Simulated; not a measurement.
Problem. The mean radii <r> (bohr) of the occupied orbitals of an atom or ion are listed with their occupations. Method: scalar-relativistic Kohn-Sham, SCAN, spin-polarised, spherical densities, finite nucleus; meta-GGA in the generalised Kohn-Sham scheme; Fermi nuclear charge, rms radius of each element as measured or else 0.836 A^(1/3) + 0.57 fm; computed with a radial shooting solver on a logarithmic mesh with Libxc functionals.

orbital  occ.      <r>
1s up       1  0.01200
1s down     1  0.01200
2s up       1  0.05026
2s down     1  0.05026
2p up       3  0.04806
2p down     3  0.04805
3s up       1   0.1286
3s down     1   0.1286
3p up       3   0.1341
3p down     3   0.1341
3d up       5   0.1222
3d down     5   0.1222
4s up       1   0.2586
4s down     1   0.2587
4p up       3   0.2741
4p down     3   0.2742
4d up       3   0.2722

Name the element and its charge. Open shells, if any, are filled with parallel spins first.

Solution. Z = 100, fermium, charge +61: Fm61+ in [Kr] 4d3. The 1s radius gives Z: for a bare nucleus <r> = (2 gamma + 1)/(2Z) with gamma = sqrt(1 - (Z/c)^2), 0.01184 bohr for Z = 100, and screening makes it slightly larger (0.01200 here). The occupations add up to 39, and the charge is Z minus that.

Run time: the run behind this took 0.2 s on one thread (processor not recorded).
